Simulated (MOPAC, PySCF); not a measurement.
[Pt(CO)4], neutral singlet in the gas phase. 

Cartesian coordinates (Å):
```xyz
9

Pt     0.0051    -0.0059     0.0031
O     -2.6072    -0.2109     1.7391
C     -1.6497    -0.1375     1.1025
O     -0.6558     1.4506    -2.7028
C     -0.4132     0.9164    -1.7112
O      2.1798     1.6297     1.5762
C      1.3819     1.0317     0.9991
O      1.1140    -2.8861    -0.5926
C      0.7057    -1.8308    -0.3754
```
Charge 0, multiplicity 1.

All levels are single points at this geometry (TPSS-D3(BJ)/def2-SVP); Pople sets use spherical d functions. Orbital energies aren't observables, and empty levels follow the basis.

```json
[
 {"level": "B3LYP-D3(BJ)/def2-TZVP in PySCF", "HOMO (eV)": "-7.57", "LUMO (eV)": "-1.41", "gap (eV)": "6.16", "dipole (D)": "0.00", "vertical IE, Delta-SCF (eV)": "–"},
 {"level": "PBE-D3(BJ)/def2-TZVP in PySCF", "HOMO (eV)": "-6.70", "LUMO (eV)": "-2.27", "gap (eV)": "4.43", "dipole (D)": "0.00", "vertical IE, Delta-SCF (eV)": "–"},
 {"level": "TPSSh-D3(BJ)/def2-TZVP in PySCF", "HOMO (eV)": "-7.15", "LUMO (eV)": "-1.68", "gap (eV)": "5.47", "dipole (D)": "0.00", "vertical IE, Delta-SCF (eV)": "–"},
 {"level": "B3LYP/6-311+G** (LANL2DZ on Pt) in PySCF", "HOMO (eV)": "-7.67", "LUMO (eV)": "-1.47", "gap (eV)": "6.21", "dipole (D)": "0.00", "vertical IE, Delta-SCF (eV)": "–"},
 {"level": "B3LYP/6-31G* (LANL2DZ on Pt) in PySCF", "HOMO (eV)": "-7.44", "LUMO (eV)": "-1.14", "gap (eV)": "6.31", "dipole (D)": "0.00", "vertical IE, Delta-SCF (eV)": "9.46"},
 {"level": "B3LYP/LANL2DZ in PySCF", "HOMO (eV)": "-7.66", "LUMO (eV)": "-1.65", "gap (eV)": "6.01", "dipole (D)": "0.00", "vertical IE, Delta-SCF (eV)": "–"},
 {"level": "BP86/6-31G* (LANL2DZ on Pt) in PySCF", "HOMO (eV)": "-6.70", "LUMO (eV)": "-2.12", "gap (eV)": "4.58", "dipole (D)": "0.00", "vertical IE, Delta-SCF (eV)": "–"},
 {"level": "M06-2X/6-31G* (LANL2DZ on Pt) in PySCF", "HOMO (eV)": "-8.72", "LUMO (eV)": "0.31", "gap (eV)": "9.03", "dipole (D)": "0.00", "vertical IE, Delta-SCF (eV)": "–"},
 {"level": "PBE/6-31G* (LANL2DZ on Pt) in PySCF", "HOMO (eV)": "-6.58", "LUMO (eV)": "-2.02", "gap (eV)": "4.57", "dipole (D)": "0.00", "vertical IE, Delta-SCF (eV)": "9.35"},
 {"level": "SVWN5/6-31G* (LANL2DZ on Pt) in PySCF", "HOMO (eV)": "-6.83", "LUMO (eV)": "-2.31", "gap (eV)": "4.52", "dipole (D)": "0.00", "vertical IE, Delta-SCF (eV)": "–"},
 {"level": "HF/6-31G* (LANL2DZ on Pt) in PySCF", "HOMO (eV)": "-10.23", "LUMO (eV)": "2.34", "gap (eV)": "12.57", "dipole (D)": "0.00", "vertical IE, Delta-SCF (eV)": "8.22"},
 {"level": "PM6 in MOPAC", "HOMO (eV)": "-8.70", "LUMO (eV)": "-2.14", "gap (eV)": "6.56", "dipole (D)": "0.00", "vertical IE, Delta-SCF (eV)": "–"},
 {"level": "PM7 in MOPAC", "HOMO (eV)": "-8.03", "LUMO (eV)": "-2.37", "gap (eV)": "5.66", "dipole (D)": "0.02", "vertical IE, Delta-SCF (eV)": "–"}
]
```
